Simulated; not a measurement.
The numbers below are computed, except where a source is named.
Problem. These are the eigenvalues of the occupied orbitals of an atom or ion with whole-number occupations (hartree). Level of theory: scalar-relativistic Kohn-Sham, SCAN, spin-polarised, spherical densities, finite nucleus; meta-GGA in the generalised Kohn-Sham scheme; Fermi nuclear charge, rms radius of each element as measured or else 0.836 A^(1/3) + 0.57 fm (a radial shooting solver on a logarithmic mesh with Libxc functionals).

orbital  eigenvalue
1s        -3628.511
2s        -664.1083
2p        -563.5599
3s        -165.3827
3p        -136.8098
3d        -109.3234
4s        -41.68582
4p        -32.28999
4d        -21.91180
4f        -10.64501
5s        -10.11272
5p         -7.37023
5d         -4.27581
6s         -3.13670

Which element is it, and in what charge state? The configuration may be excited. Open shells, if any, are filled with parallel spins first.

Solution. Z = 86, radon, charge +6: Rn6+ in [Hg]. The list shows which subshells hold electrons but not how many an open one holds; the 1s level, -3628.5 hartree, gives Z - s = 85.2 by -(Z - s)^2/2, which with screening and relativity narrows Z to a few neighbours, and the depths of the outer levels then fix element, charge and occupations together.

Run time: the run behind this took 0.27 s on one thread (processor not recorded).
